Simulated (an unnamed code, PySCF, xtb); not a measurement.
Energy difference R1 → P1 + P2, each structure at its B3LYP-D3(BJ)/def2-SVP stationary point, reached from a drawn start (curvature not checked).
P1, C6H19N4Ta (SMILES C[N](C)[Ta]([NH])([N](C)C)[N](C)C) (charge 0, multiplicity 1):
```xyz
30

Ta    -0.08005     0.58893     0.43448
N     -1.65584     0.48268    -0.82552
C     -2.91038     1.20533    -0.74471
C     -1.56813    -0.34198    -2.01526
N      1.63380     0.77756    -0.61871
C      2.44951     1.96476    -0.78566
C      2.21709    -0.38798    -1.25448
N     -0.00384    -1.06996     1.58513
C      0.18384    -1.15004     3.02071
C     -0.22484    -2.37049     0.98280
N     -0.27485     2.01828     1.48851
H     -3.05848     1.86418    -1.62496
H     -3.77579     0.51262    -0.70853
H     -2.93632     1.83070     0.15762
H     -0.59777    -0.86372    -2.07614
H     -2.35925    -1.11887    -2.04088
H     -1.66517     0.25945    -2.94198
H      3.46623     1.82284    -0.36499
H      2.57470     2.22366    -1.85682
H      1.98771     2.82278    -0.27929
H      2.32240    -0.25367    -2.35037
H      1.59931    -1.28820    -1.09489
H      3.22447    -0.61711    -0.85122
H     -0.69263    -1.61086     3.52100
H      0.33127    -0.14823     3.44560
H      1.06766    -1.76768     3.28049
H      0.64064    -3.04834     1.12969
H     -1.11627    -2.87552     1.40735
H     -0.39401    -2.28996    -0.10460
H     -0.38522     2.82873     2.08563
```
P2: C2H7N (SMILES CNC), charge 0, multiplicity 1.
R1: C8H26N5Ta (SMILES C[N](C)[Ta]([NH2])([N](C)C)([N](C)C)[N](C)C), charge 0, multiplicity 1.

P less R. No zero-point or thermal terms; singlets are restricted closed shells; no spin–orbit coupling. One arrangement of each flexible species, with no search for the lowest. The spin states of the d-block species are the ones drawn and need not be the lowest.

Cores are frozen in the correlated methods.

Codes used: the unnamed code with Gaussian orbitals; PySCF for the D3/D4 terms; xtb for the GFN methods. No computed number here is a measurement. Elements past Kr take the def2 small-core potentials, without spin–orbit coupling.

```tsv
level	reaction energy (kJ/mol)
GFN1-xTB	76.8
GFN2-xTB	64.4
PBE-D4/def2-TZVPP	79.3
r2SCAN/def2-TZVPP	77.0
B3LYP/def2-TZVPP	26.9
B3LYP-D4/def2-TZVPP	73.2
wB97X-V/def2-TZVPP	76.7
wB97M-V/def2-TZVPP	82.4
SCS-MP2/def2-SVP	…
```

### Question
What belongs in the gaps?

### Answer

- SCS-MP2/def2-SVP, reaction energy (kJ/mol): 52.0
